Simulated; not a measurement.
Lu2+, configuration [Kr] 4d10 4f14 5p6 6s1 7s2 (not the ground configuration). Method: non-relativistic Kohn-Sham, PBEsol, spin-polarised, spherical densities, point nucleus; open shells are filled with parallel spins first (spin-orbit coupling, left out, can overturn this in heavy ions); relativity is left out, which matters for an element this heavy; computed with a radial shooting solver on a logarithmic mesh with Libxc functionals.

Radial electron density D(r) = 4 pi r^2 rho(r):

r (bohr),D(r) (e/bohr),spin D(r)
0.004112,30.30,0.00251
0.004826,37.72,0.00309
0.005663,46.16,0.00372
0.006646,55.37,0.00436
0.007799,64.89,0.00493
0.009152,74.04,0.00533
0.01074,81.96,0.00544
0.0126,87.74,0.00512
0.01479,90.63,0.00429
0.01736,90.42,0.00296
0.02037,87.75,0.00132
0.0239,84.29,-0.000147
0.02805,82.52,-0.000757
0.03292,84.95,0.000251
0.03863,92.84,0.00328
0.04533,105.0,0.00783
0.0532,117.3,0.0122
0.06243,124.5,0.0137
0.07326,122.7,0.0105
0.08597,113.4,0.00394
0.1009,103.1,-0.000868
0.1174,99.73,0.00193
0.1378,105.1,0.0134
0.1617,112.6,0.0246
0.1898,110.6,0.0224
0.2227,94.15,0.00551
0.2614,71.91,-0.00684
0.3067,58.48,0.00619
0.36,59.68,0.0357
0.4224,66.80,0.0445
0.4957,66.85,0.0162
0.5817,55.69,-0.00968
0.6826,39.30,0.0212
0.8011,25.42,0.102
0.9401,16.96,0.154
1.103,12.33,0.113
1.295,9.003,0.0192
1.519,5.969,0.00235
1.783,3.517,0.144
2.092,1.991,0.373
2.455,1.171,0.523
2.881,0.6570,0.487
3.381,0.3510,0.326
3.968,0.3423,0.170
4.656,0.5129,0.0612
5.464,0.5929,0.0110
6.412,0.4407,-0.00203
7.525,0.2004,-0.00241
8.831,0.05718,-0.000942
10.36,0.01008,-0.000209
12.16,0.001025,-0.0000257

D(r) has 5 maxima, at r = 0.0158, 0.0655, 0.171, 0.458, 5.33 bohr, and minima at 0.0280, 0.116, 0.327, 3.66 bohr, inside which lie 1.95, 11.46, 30.16, 67.09 electrons.

Time and hardware: the run behind this took 0.25 s on one thread (processor not recorded).
